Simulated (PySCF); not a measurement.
# A survey of ²⁹Si NMR shifts

[PySCF: geometry: GFN2-xTB; NMR shieldings at PBE0/pcSseg-1/GIAO; single conformer; equivalent nuclei averaged; non-relativistic; no solvent model]

Shieldings were converted by a linear fit to measured shifts: ²⁹Si: δ = 279.94 − 0.822σ (rms 8.9 ppm, 72 shifts, 25.8 ppm with the 6 outliers that the fit left out vs TMS, solution or neat liquid). A few per cent of atoms miss by over 2 rms, more outside the fitted compound classes.

**Question.** Give the ²⁹Si shifts of `CC[SiH2][C@@H]1CO[C@@H]([SiH3])C1`, `CO[Si@@H](OC(C)C)[SiH2]Cl`, `CC[SiH2][SiH2]C(C)(C)C=O`, `C[C@@H]1[SiH2]C[SiH2]C[Si@H]1P`, `C=C([SiH2]OC(C)=S)S[SiH3]`, `Cn1ccpc1[SiH3]`, `C[Si](C)(C)O[Si]1(C)CC1`.

**Answer.** 
```json
{"compound": "[CH3:1][CH2:2][SiH2:3][C@@H:4]1[CH2:5][O:6][C@@H:7]([SiH3:8])[CH2:9]1", "environment": "Si3: silicon bonded to 2 C, 2 H", "δ (ppm)": "-36.1"}
{"compound": "[CH3:1][CH2:2][SiH2:3][C@@H:4]1[CH2:5][O:6][C@@H:7]([SiH3:8])[CH2:9]1", "environment": "Si8: silicon bonded to C, 3 H", "δ (ppm)": "-67.3"}
{"compound": "[CH3:1][O:2][Si@@H:3]([O:4][CH:5]([CH3:6])[CH3:7])[SiH2:8][Cl:9]", "environment": "Si3: silicon bonded to 2 O, Si, H", "δ (ppm)": "-33.2"}
{"compound": "[CH3:1][O:2][Si@@H:3]([O:4][CH:5]([CH3:6])[CH3:7])[SiH2:8][Cl:9]", "environment": "Si8: silicon bonded to Cl, Si, 2 H", "δ (ppm)": "-44.5"}
{"compound": "[CH3:1][CH2:2][SiH2:3][SiH2:4][C:5]([CH3:6])([CH3:7])[CH:8]=[O:9]", "environment": "Si4: silicon bonded to C, Si, 2 H", "δ (ppm)": "-34.2"}
{"compound": "[CH3:1][CH2:2][SiH2:3][SiH2:4][C:5]([CH3:6])([CH3:7])[CH:8]=[O:9]", "environment": "Si3: silicon bonded to C, Si, 2 H", "δ (ppm)": "-61.8"}
{"compound": "[CH3:1][C@@H:2]1[SiH2:3][CH2:4][SiH2:5][CH2:6][Si@H:7]1[PH2:8]", "environment": "Si7: silicon bonded to 2 C, P, H, in a 6-membered ring", "δ (ppm)": "-16.1"}
{"compound": "[CH3:1][C@@H:2]1[SiH2:3][CH2:4][SiH2:5][CH2:6][Si@H:7]1[PH2:8]", "environment": "Si3: silicon bonded to 2 C, 2 H, in a 6-membered ring", "δ (ppm)": "-36.3"}
{"compound": "[CH3:1][C@@H:2]1[SiH2:3][CH2:4][SiH2:5][CH2:6][Si@H:7]1[PH2:8]", "environment": "Si5: silicon bonded to 2 C, 2 H, in a 6-membered ring", "δ (ppm)": "-43.4"}
{"compound": "[CH2:1]=[C:2]([SiH2:3][O:4][C:5]([CH3:6])=[S:7])[S:8][SiH3:9]", "environment": "Si3: silicon bonded to C, O, 2 H", "δ (ppm)": "-41.2"}
{"compound": "[CH2:1]=[C:2]([SiH2:3][O:4][C:5]([CH3:6])=[S:7])[S:8][SiH3:9]", "environment": "Si9: silicon bonded to S, 3 H", "δ (ppm)": "-57.9"}
{"compound": "Cn1ccpc1[SiH3]", "environment": "silicon bonded to C, 3 H", "δ (ppm)": "-77.6"}
{"compound": "[CH3:1][Si:2]([CH3:3])([CH3:4])[O:5][Si:6]1([CH3:7])[CH2:8][CH2:9]1", "environment": "Si2: silicon bonded to 3 C, O", "δ (ppm)": "3.4"}
{"compound": "[CH3:1][Si:2]([CH3:3])([CH3:4])[O:5][Si:6]1([CH3:7])[CH2:8][CH2:9]1", "environment": "Si6: silicon bonded to 3 C, O, in a 3-membered ring", "δ (ppm)": "-61.1"}
```

**Question.** Order these by ²⁹Si shift, lowest first.
A. C=Cc1cc([SiH3])cp1N
B. CC[Si]1(C(C)C)CSC1
C. F[C@H]1C[SiH2]SCS1

**Answer.** A (-70.0 ppm, silicon bonded to C, 3 H), C (-37.0 ppm, silicon bonded to C, S, 2 H, in a 6-membered ring), B (13.2 ppm, silicon bonded to 4 C, in a 4-membered ring).

Time and hardware: 10 timed runs behind this (PBE0/pcSseg-1 NMR shielding; inputs of 14 to 25 atoms) took 21 s to 3.5 min of wall time each (median 2.1 min), on one thread of Arm Neoverse N1 or Intel Xeon at 2.5 GHz (where recorded). Some hosts were shared with other jobs.
